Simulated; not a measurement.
Reaction (redistribution): `NB[SiH](F)Cl` + `[BH2][GeH2][O]C` → `CO[SiH](F)Cl` + `[BH2][GeH2][BH]N`

Gas-phase electronic energies from the program, PBE0-D4/def2-TZVP geometries. CCSD(T)/CBS adds triple-zeta CCSD(T) − MP2 to the extrapolated MP2 energy (def2 sets, frozen cores). Functionals use def2-TZVPP. For Ge outer-core shells are correlated without core-valence functions, which leaves a few kJ/mol of doubt a bond. Scalar relativity is left out up to krypton. One conformer a species, not always the lowest.

**Question.** Is it downhill or uphill in electronic energy at CCSD(T)/CBS, and by how much? (Best estimate.)

**Answer.** The program gave: Downhill: ΔE = -113.4 kJ/mol.

**Question.** What do these levels give: PBE-D4, PBE0-D4, ωB97X-V, B2PLYP, PBE, HF/def2-TZVPP, SCS-MP2/def2-TZVPP, CCSD/def2-TZVPP, HF/def2-QZVPP, SCS-MP2/def2-QZVPP, HF/CBS(def2), MP2/CBS(def2)? (Best estimate.)

**Answer.** The calculation gave: PBE-D4 -101.9, PBE0-D4 -106.6, ωB97X-V -102.7, B2PLYP -107.5, PBE -101.1, HF/def2-TZVPP -105.8, SCS-MP2/def2-TZVPP -107.8, CCSD/def2-TZVPP -109.7, HF/def2-QZVPP -106.4, SCS-MP2/def2-QZVPP -109.8, HF/CBS(def2) -106.5, MP2/CBS(def2) -117.7 kJ/mol.

Largest T1 diagnostic among the species: 0.014.

From PBE to PBE0 (25 % exact exchange), in def2-TZVPP and without D4, ΔE moves by −4.8 kJ/mol. In def2-TZVPP, CCSD(T) changes the Hartree–Fock value by −3.8 kJ/mol (the triples alone add +0.1 kJ/mol) and MP2 changes it by −8.0 kJ/mol.

Wall times of runs on species here (9 to 11 atoms): PBE-D4/def2-TZVPP single point (4 runs), 1.1 to 3.5 s each; wB97X-V/def2-TZVPP single point (4 runs), 3 to 10 s each; MP2/def2-QZVPP single point (4 runs), 8.5 to 31 s each; CCSD(T)/def2-TZVPP single point (4 runs), 27 s to 2.8 min each. They ran on 4 threads of various Arm Neoverse and Intel Xeon processors (where recorded). Some hosts were shared, and the program was a development build.
